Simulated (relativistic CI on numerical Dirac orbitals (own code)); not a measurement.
# Inner-shell lines of Tc29+

Method of calculation: Dirac-Coulomb-Breit CI, orbitals from a KLI potential per configuration, model QED (radiative potential, 1s self-energy scaled to tabulated hydrogen-like ionisation energies), valence Slater integrals scaled by 0.9 (own radial code, finite nucleus).

Configurations in the expansion (outside the closed core 1s2 2p6): 2s²3s²3p², 2s3s²3p³, 2s3s²3p²4p, 2s3s3p³4p, 2s²3s3p³, 2s3s3p⁴. Levels of other configurations are missing.

The table holds the strongest lines. The upper levels have an inner-shell vacancy. Auger decay, open to those above the ionisation limit, is not computed, and radiative decays to configurations outside the model are missing too. Absolute energies can be off by a few tenths of a per cent, and at this charge the scaling can make term splittings too narrow, so close lines can change order. LS names give the leading component, which can be well under half, for lower levels too. Brackets number the levels in order of energy.

| E (eV) | Upper | Lower | A (s⁻¹) | gA (s⁻¹) |
| --- | --- | --- | --- | --- |
| 2852.4 | 2s3s²3p³ ³D°3 [20] | 2s²3s²3p² ³P2 [4] | 2.13e+13 | 1.49e+14 |
| 2853.7 | 2s3s²3p³ ³S°1 [17] | 2s²3s²3p² ¹D2 [3] | 3.61e+13 | 1.08e+14 |
| 2855.5 | 2s3s3p⁴ ¹D2 [35] | 2s²3s3p³ ¹D°2 [14] | 2.63e+13 | 1.31e+14 |
| 2863.3 | 2s3s3p⁴ ³P2 [29] | 2s²3s3p³ ³D°3 [9] | 2.83e+13 | 1.42e+14 |
| 2876.7 | 2s3s3p⁴ ⁵P3 [26] | 2s²3s3p³ ⁵S°2 [6] | 2.83e+13 | 1.98e+14 |
| 2879.0 | 2s3s²3p³ ³D°3 [20] | 2s²3s²3p² ¹D2 [3] | 1.67e+13 | 1.17e+14 |
| 2879.7 | 2s3s3p⁴ ³P1 [30] | 2s²3s3p³ ³D°1 [7] | 7.92e+13 | 2.38e+14 |
| 2880.3 | 2s3s3p⁴ ³S1 [36] | 2s²3s3p³ ¹D°2 [12] | 4.96e+13 | 1.49e+14 |
| 2880.9 | 2s3s²3p³ ³S°1 [19] | 2s²3s²3p² ³P1 [2] | 5.51e+13 | 1.65e+14 |
| 2881.1 | 2s3s²3p³ ³S°1 [17] | 2s²3s²3p² ³P0 [1] | 4.70e+13 | 1.41e+14 |
| 2881.9 | 2s3s²3p³ ¹D°2 [21] | 2s²3s²3p² ¹D2 [3] | 5.93e+13 | 2.96e+14 |
| 2883.8 | 2s3s3p⁴ ³D3 [34] | 2s²3s3p³ ³D°3 [9] | 4.26e+13 | 2.99e+14 |
| 2883.9 | 2s3s²3p³ ³P°2 [24] | 2s²3s²3p² ³P2 [4] | 4.24e+13 | 2.12e+14 |
| 2885.8 | 2s3s3p⁴ ⁵P2 [27] | 2s²3s3p³ ⁵S°2 [6] | 4.36e+13 | 2.18e+14 |
| 2886.3 | 2s3s²3p³ ¹P°1 [25] | 2s²3s²3p² ³P2 [4] | 5.74e+13 | 1.72e+14 |
| 2886.6 | 2s3s3p⁴ ³D2 [32] | 2s²3s3p³ ³D°2 [8] | 3.17e+13 | 1.59e+14 |
| 2888.7 | 2s3s3p⁴ ³P1 [40] | 2s²3s3p³ ¹D°2 [14] | 5.11e+13 | 1.53e+14 |
| 2892.1 | 2s3s3p⁴ ⁵P1 [28] | 2s²3s3p³ ⁵S°2 [6] | 3.55e+13 | 1.06e+14 |
| 2892.5 | 2s3s3p⁴ ¹D2 [35] | 2s²3s3p³ ³D°3 [9] | 2.81e+13 | 1.41e+14 |
| 3646.5 | 2s3s²3p²4p ¹F°3 [62] | 2s²3s²3p² ¹D2 [3] | 2.01e+13 | 1.41e+14 |

The run behind this took 0.61 s (wall time) on one thread (processor not recorded).
